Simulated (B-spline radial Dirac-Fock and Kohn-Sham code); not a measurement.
## Electron momentum distribution of No⁷⁸⁺: Compton profiles

System: the No⁷⁸⁺ ion in the configuration [Ar] 3d6.

The run's input, task.json:

```json
{"items": [{
  "Z": 102,
  "q": 78,
  "cfg": [[1, 0, 2], [2, 0, 2], [2, 1, 6], [3, 0, 2], [3, 1, 6], [3, 2, 6]],
  "A": 259,
  "rrms": 5.8989,
  "do": ["scatter"],
  "s": [0.0, 0.06, 0.08, 0.09, 0.11, 0.12, 0.15, 0.17, 0.2, 0.24, 0.28, 0.34, 0.4, 0.47, 0.55, 0.65, 0.77, 0.91, 1.07, 1.26, 1.49, 1.75, 2.07],
  "pz": [0, 0.1, 0.2, 0.3, 0.4, 0.5, 0.6, 0.8, 1.0, 1.2, 1.4, 1.6, 1.8, 2.0, 2.5, 3.0, 4.0, 5.0, 7.0, 10.0, 15.0, 20.0, 30.0, 40.0, 60.0, 100.0],
  "hv_scatter": [2000, 8047.8, 17479.3, 30000, 50000, 100000, 500000, 1000000]
}]}
```

Launch: `python xray_run.py task.json out`

Method: the impulse approximation on Dirac-Fock orbitals of the configuration average with a finite nucleus. Computed with a radial finite-basis atomic code. pz is in atomic units of momentum; subshell profiles are per electron, for a selection of subshells; open shells are spread over both j values by their weights.

```
 pz   J total   J 2p3/2   J 3s1/2   J 3d5/2
  0    0.5300    0.0134    0.0473    0.0208
  1    0.5289    0.0134    0.0468    0.0208
1.2    0.5283    0.0134    0.0466    0.0208
1.4    0.5277    0.0134    0.0463    0.0208
1.6    0.5271    0.0134    0.0460    0.0208
1.8    0.5263    0.0134    0.0456    0.0208
  2    0.5254    0.0134    0.0453    0.0208
2.5    0.5228    0.0134    0.0441    0.0208
  3    0.5196    0.0134    0.0428    0.0208
  4    0.5114    0.0134    0.0396    0.0208
  5    0.5008    0.0134    0.0359    0.0208
  7    0.4727    0.0133    0.0277    0.0207
 10    0.4164    0.0132    0.0163    0.0202
 15    0.3080    0.0126   0.00593    0.0175
 20    0.2161    0.0114   0.00395    0.0128
 30    0.1108   0.00802   0.00320   0.00466
 40   0.06203   0.00481   0.00131   0.00139
 60   0.02324   0.00142  0.000156  0.000129
100  0.006126  0.000137  0.000105  2.97e-06
```

J(0) = 0.5300. The 3p3/2 subshell gives the largest part, 24 %.

Mean momentum ⟨p⟩ by subshell (a.u.): 1s1/2 138, 2s1/2 49.2, 2p1/2 63.1, 2p3/2 47.0, 3s1/2 24.9, 3p1/2 29.3, 3p3/2 24.7, 3d3/2 29.4, 3d5/2 28.1.
